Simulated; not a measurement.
Values are calculated unless marked as measured or tabulated.
Correlation energies from several functionals, in hartree. Species: Cn [Rn] 5f14 6d10 7s2; Rh4+ [Kr] 4d5; Tl2+ [Xe] 4f14 5d10 6s1; Au [Xe] 4f14 5d10 6s1; Xe47+ [He] 2s2 2p3. Level of theory: non-relativistic Kohn-Sham, exchange-only PBE, spin-polarised, spherical densities, point nucleus (a radial shooting solver on a logarithmic mesh with Libxc functionals). Every spin shell is full or empty, so the densities are truly spherical. Functionals are evaluated on that one density, not self-consistently.

functional       Cn     Rh4+     Tl2+       Au     Xe47+
PW92        -12.201  -3.9643  -8.3440  -8.2013  -0.85631
PZ          -12.219  -3.9556  -8.3505  -8.2074  -0.84157
PBE         -7.4168  -2.1570  -4.9132  -4.8294  -0.22837
PBEsol      -8.2388  -2.4494  -5.4951  -5.4060  -0.28398
P86         -8.2911  -2.4443  -5.5140  -5.4260  -0.52112
AM05        -11.578  -3.6877  -7.8678  -7.7262  -0.76834
OP (B88)    -6.1719  -2.0059  -4.2569  -4.1957  -0.29608
TPSS        -7.4120  -2.1589  -4.9097  -4.8262  -0.23440
revTPSS     -7.4641  -2.1836  -4.9487  -4.8678  -0.23846
r2SCAN      -7.4727  -2.1566  -4.9518  -4.8858  -0.24216
Tao-Mo      -7.2883  -2.0768  -4.8048  -4.7206  -0.20248

Timing: 5 timed runs behind this took 0.13 to 0.54 s of wall time each (median 0.42 s), on one thread (processor not recorded).
